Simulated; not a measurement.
All-electron atom: the radon ion Rn+ in [Hg] 6p5 (the NIST ground configuration). All-electron calculation, Dirac Kohn-Sham, BP86, spin-unpolarised, spherical densities, finite nucleus; open shells fill j = l - 1/2 first; Fermi nuclear charge, rms radius 5.6915 fm. Program: a radial shooting solver on a logarithmic mesh with Libxc functionals.

Normalised radial functions P(r) = r R(r) (large component), r in bohr:

r	5p1/2	5p3/2	6p3/2
0.002278	0.0378	0.0098	0.0033
0.002652	0.0446	0.0129	0.0044
0.003087	0.0526	0.0169	0.0057
0.003565	0.0616	0.0217	0.0074
0.00415	0.0730	0.0282	0.0096
0.004832	0.0866	0.0365	0.0124
0.005625	0.1027	0.0471	0.0160
0.006548	0.1216	0.0603	0.0205
0.007623	0.1437	0.0766	0.0260
0.008874	0.1691	0.0967	0.0328
0.01033	0.1977	0.1207	0.0410
0.01193	0.2275	0.1474	0.0501
0.01389	0.2610	0.1796	0.0610
0.01617	0.2949	0.2152	0.0731
0.01882	0.3267	0.2529	0.0859
0.02192	0.3528	0.2899	0.0984
0.02551	0.3682	0.3225	0.1094
0.0297	0.3667	0.3450	0.1170
0.03458	0.3416	0.3506	0.1189
0.03993	0.2900	0.3332	0.1128
0.04649	0.2016	0.2835	0.0958
0.05412	0.0779	0.1966	0.0662
0.063	-0.0745	0.0722	0.0238
0.07335	-0.2399	-0.0817	-0.0286
0.08539	-0.3916	-0.2463	-0.0844
0.0994	-0.4947	-0.3914	-0.1333
0.1157	-0.5120	-0.4789	-0.1623
0.1336	-0.4237	-0.4745	-0.1596
0.1556	-0.2144	-0.3549	-0.1174
0.1811	0.0854	-0.1212	-0.0364
0.2109	0.4086	0.1844	0.0681
0.2455	0.6611	0.4834	0.1681
0.2858	0.7489	0.6788	0.2294
0.3327	0.6135	0.6878	0.2232
0.3873	0.2616	0.4764	0.1391
0.4473	-0.2022	0.1028	0.0017
0.5207	-0.7105	-0.3837	-0.1662
0.6062	-1.1107	-0.8412	-0.3049
0.7057	-1.3118	-1.1561	-0.3646
0.8215	-1.2903	-1.2648	-0.3160
0.9564	-1.0920	-1.1728	-0.1616
1.113	-0.8048	-0.9435	0.0653
1.296	-0.5180	-0.6644	0.3135
1.497	-0.3002	-0.4218	0.5212
1.743	-0.1464	-0.2285	0.6737
2.029	-0.0609	-0.1069	0.7381
2.362	-0.0212	-0.0426	0.7154
2.75	-0.0061	-0.0141	0.6238
3.201	-0.0014	-0.0038	0.4916
3.726	-0.0002	-0.0008	0.3491
4.338	0.0000	-0.0001	0.2213
5.01	0.0000	0.0000	0.1282
5.832	0.0000	0.0000	0.0634
6.79	0.0000	0.0000	0.0273
7.904	0.0000	0.0000	0.0100

5p1/2: eigenvalue -160.83 eV, 3 radial nodes at r = 0.0587, 0.174, 0.421 bohr, <r> = 0.811 bohr, 90 % of the charge inside 1.16 bohr. 5p3/2: eigenvalue -128.11 eV, 3 radial nodes at r = 0.0678, 0.193, 0.462 bohr, <r> = 0.895 bohr, 90 % of the charge inside 1.28 bohr. 6p3/2: eigenvalue -14.874 eV, 4 radial nodes at r = 0.0677, 0.191, 0.448, 1.07 bohr, <r> = 2.44 bohr, 90 % of the charge inside 3.57 bohr.

Cost: the run behind this took 0.18 s of wall time on one thread (processor not recorded).
